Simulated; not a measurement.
An input meant for C10H10F4GeN2⁺, that is trans-Ge(py)2F4 with one electron fewer (charge 1, doublet).

```yaml
crystal:
  periodic: [false, false, false]
  atoms:
    - {symbol: Ge, position_ang: [0.001993, -0.007803, -0.000008]}
    - {symbol: N, position_ang: [-0.010846, -0.008625, 2.055221]}
    - {symbol: C, position_ang: [0.854883, 0.778869, 2.719158]}
    - {symbol: C, position_ang: [0.870708, 0.808902, 4.117069]}
    - {symbol: C, position_ang: [-0.035491, 0.000639, 4.820712]}
    - {symbol: C, position_ang: [-0.928665, -0.812806, 4.106454]}
    - {symbol: C, position_ang: [-0.887991, -0.792080, 2.708857]}
    - {symbol: H, position_ang: [1.526041, 1.378089, 2.086695]}
    - {symbol: H, position_ang: [1.585412, 1.459018, 4.641562]}
    - {symbol: H, position_ang: [-0.045841, 0.004881, 5.921613]}
    - {symbol: H, position_ang: [-1.652744, -1.459271, 4.622537]}
    - {symbol: H, position_ang: [-1.548427, -1.394981, 2.068622]}
    - {symbol: N, position_ang: [0.013389, -0.001758, -2.055220]}
    - {symbol: C, position_ang: [-0.762418, 0.878009, -2.714507]}
    - {symbol: C, position_ang: [-0.777939, 0.914250, -4.112251]}
    - {symbol: C, position_ang: [0.031965, 0.013281, -4.820708]}
    - {symbol: C, position_ang: [0.832199, -0.895526, -4.111272]}
    - {symbol: C, position_ang: [0.797939, -0.874409, -2.713488]}
    - {symbol: H, position_ang: [-1.362670, 1.544707, -2.078331]}
    - {symbol: H, position_ang: [-1.418502, 1.640265, -4.632952]}
    - {symbol: H, position_ang: [0.040040, 0.019833, -5.921619]}
    - {symbol: H, position_ang: [1.479759, -1.615865, -4.631197]}
    - {symbol: H, position_ang: [1.389917, -1.548134, -2.076900]}
    - {symbol: F, position_ang: [1.802679, -0.112022, 0.009422]}
    - {symbol: F, position_ang: [-1.798977, 0.097356, -0.009812]}
    - {symbol: F, position_ang: [0.106478, 1.793671, 0.003767]}
    - {symbol: F, position_ang: [-0.102882, -1.808492, -0.003416]}
basis:
  gaussian: {orbitals: def2-TZVP, fitting: {mean_field: def2-universal-jkfit}}
total_charge: 1
magnetization: {spin_polarized: true, initial_magnetization: 1}
hamiltonian: {xc: {name: CCSD(T)}, pseudopotentials: {relativity: scalar}}
scf: {omitted_lower_state_checks: [starts]}
output: {forces: true}
```

```sh
$ dft run in.yaml --threads 2 --pin off --events-out ev --progress --plain --max-ram 22528MiB --backend cuda --devices 0, --max-vram 18GiB
```

(1) Predict how the program answers.

Results:

(1) The program refused the input. The method's name isn't one that the program takes here.
```
Error: YAML parse error: error: line 35 column 19: hamiltonian.xc: no functional is named "CCSD(T)"; the names, which are not case-sensitive, are SVWN5, SPW92, PBE, PBE0, PBEsol, revPBE, revPBE0, RPBE, rPW86-PBE, HSE06, wPBEh, LC-wPBE, HISS, HF, BLYP, B3LYP, B3LYP5, BHLYP, CAM-B3LYP, r2SCAN, r2SCANh, r2SCAN0, r2SCAN50, B97, wB97, wB97X, wB97X-V, B97M-V, wB97M-V, B2PLYP, B2GP-PLYP, PBE0-DH, PBE-QIDH
33 | total_charge: 1
34 | magnetization: {spin_polarized: true, initial_magnetization: 1}
35 | hamiltonian: {xc: {name: CCSD(T)}, pseudopotentials: {relativity: scalar}}
36 | scf: {omitted_lower_state_checks: [starts]}
37 | output: {forces: true}
```

Timing: the run behind this (27 atoms in its input) lasted 0.05 s of wall time on one NVIDIA H100 GPU, with 2 threads of AMD EPYC 7R13. The host and GPU were shared, and the program was a development build.
